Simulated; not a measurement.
Values are calculated unless marked as measured or tabulated.
The magnesium ion Mg3+, 9 electrons, occupied as [He] 2s2 2p5 (the NIST ground configuration). Code: a radial shooting solver on a logarithmic mesh with Libxc functionals. Model: scalar-relativistic Kohn-Sham, r2SCAN, spin-polarised, spherical densities, finite nucleus; open shells are filled with parallel spins first; meta-GGA in the generalised Kohn-Sham scheme; Fermi nuclear charge, rms radius 3.057 fm.

Local quantities along the radius. ELF = 1/(1 + alpha^2) is the electron localisation function; alpha = (tau - tau_W)/tau_unif compares the Pauli kinetic energy density with that of the uniform gas (summed over spins); 4 pi r^2 rho is in e/bohr; s = |grad rho|/(2 (3 pi^2)^(1/3) rho^(4/3)) is the reduced gradient. tau is taken from the large components.

| r (bohr) | ELF | alpha | 4 pi r^2 rho | s |
|---|---|---|---|---|
| 0.008437 | 1.000 | 0.007513 | 0.8173 | 0.4145 |
| 0.01031 | 1.000 | 0.007959 | 1.164 | 0.4180 |
| 0.01269 | 1.000 | 0.008582 | 1.664 | 0.4236 |
| 0.0155 | 1.000 | 0.009392 | 2.317 | 0.4313 |
| 0.01893 | 1.000 | 0.01050 | 3.180 | 0.4415 |
| 0.02312 | 1.000 | 0.01204 | 4.285 | 0.4548 |
| 0.02824 | 1.000 | 0.01426 | 5.648 | 0.4720 |
| 0.03477 | 1.000 | 0.01771 | 7.317 | 0.4953 |
| 0.04246 | 0.999 | 0.02289 | 9.077 | 0.5242 |
| 0.05186 | 0.999 | 0.03135 | 10.82 | 0.5615 |
| 0.06335 | 0.998 | 0.04605 | 12.30 | 0.6099 |
| 0.07737 | 0.995 | 0.07353 | 13.21 | 0.6726 |
| 0.09526 | 0.983 | 0.1324 | 13.25 | 0.7560 |
| 0.1164 | 0.937 | 0.2582 | 12.32 | 0.8527 |
| 0.1421 | 0.770 | 0.5459 | 10.63 | 0.9481 |
| 0.1736 | 0.428 | 1.156 | 8.743 | 0.9794 |
| 0.2137 | 0.199 | 2.004 | 7.366 | 0.8208 |
| 0.261 | 0.194 | 2.038 | 7.190 | 0.5149 |
| 0.3188 | 0.376 | 1.287 | 8.136 | 0.3230 |
| 0.3894 | 0.652 | 0.7306 | 9.533 | 0.3231 |
| 0.4756 | 0.807 | 0.4893 | 10.34 | 0.4192 |
| 0.5856 | 0.861 | 0.4016 | 9.754 | 0.5658 |
| 0.7153 | 0.863 | 0.3988 | 7.785 | 0.7594 |
| 0.8736 | 0.821 | 0.4668 | 5.138 | 1.047 |
| 1.067 | 0.705 | 0.6475 | 2.728 | 1.517 |
| 1.303 | 0.460 | 1.083 | 1.124 | 2.364 |
| 1.605 | 0.156 | 2.326 | 0.3247 | 4.129 |
| 1.96 | 0.025 | 6.219 | 0.06849 | 7.907 |
| 2.394 | 0.002 | 21.84 | 0.009472 | 17.36 |

On this mesh the ELF has minima near r = 0.24 bohr, which separate the shells, and maxima near 0.64 (0.87).

Self-consistent cycle (total energy in hartree, residual of the potential): 1: -195.296646, 4e+00; 2: -196.067489, 2e+00; 3: -196.548082, 2e-01; 4: -196.549595, 1e-01; 5: -196.550707, 6e-03; 6: -196.550712, 9e-04; 7: -196.550713, 8e-05; 8: -196.550713, 9e-05; 9: -196.550713, 5e-05; 10: -196.550713, 6e-06; 11: -196.550713, 4e-06; 12: -196.550713, 2e-06; 13: -196.550713, 3e-06; 14: -196.550713, 2e-06; 15: -196.550713, 1e-06; 16: -196.550713, 1e-07.

Time and hardware: the run behind this took 0.1 s of wall time on one thread of Arm Neoverse V2. The host was shared, so the time is rough.
